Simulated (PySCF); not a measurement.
A mixed set of molecules. Computed, not measured: PySCF 2.14.0, density-fitted response routines, TDDFT CAM-B3LYP/def2-SVPD, vertical, gas phase, core orbitals frozen in the response. Geometries: GFN2-xTB; one conformer of each isolated species. Triplets are in the Tamm–Dancoff approximation. 'Strongest' means the level of largest summed f among the lowest 8 singlets; it needn't be the same kind of state in each.

Question: Rank by computed lowest singlet excitation energy, lowest first.
A. `[H]/N=C\[SiH2]/C=N/C`
B. `[SiH3]S[C@H]1CO[SiH2]S1`
C. `C=NC(=O)CO[SiH3]`
D. `FCO[C@@H]1CC[C@H]1F`
E. `[H]/N=C/C(=C)O[SiH2]O`

Answer: A (4.15 eV), C (4.59 eV), E (5.06 eV), B (5.30 eV), D (8.04 eV).

| SMILES | S1 (eV) | α (au) | strongest (eV) | first f ≥ 0.01 (nm) | HOMO (eV) | S1 mainly |
| --- | --- | --- | --- | --- | --- | --- |
| [H]/N=C\[SiH2]/C=N/C | 4.15 | 81.4 | 6.48 | 205 | -8.30 | H→L (70%) |
| C=NC(=O)CO[SiH3] | 4.59 | 77.5 | 7.11 | 226 | -9.13 | H-2→L (53%) |
| [H]/N=C/C(=C)O[SiH2]O | 5.06 | 78.3 | 5.35 | 232 | -8.60 | H-2→L (57%) |
| [SiH3]S[C@H]1CO[SiH2]S1 | 5.30 | 116.7 | 6.90 | 208 | -8.32 | H→L (54%) |
| FCO[C@@H]1CC[C@H]1F | 8.04 | 63.3 | 8.48 | 146 | -9.67 | H→L (51%) |

H and L stand for HOMO and LUMO.

Mean S1 by what the SMILES shows (count): single bonds only 6.67 eV (2); a double or triple bond but no aromatic ring 4.60 eV (3).

Without π bonds the low states are Rydberg-like; a valence basis with one diffuse set may place them up to an eV too high.

Cost: 5 timed runs behind this (TDDFT CAM-B3LYP/def2-SVPD; inputs of 14 to 16 atoms) took 55 s to 2.6 min of wall time each (median 74 s), on one thread of various Arm Neoverse and Intel Xeon processors. The hosts were shared, so the times are rough.
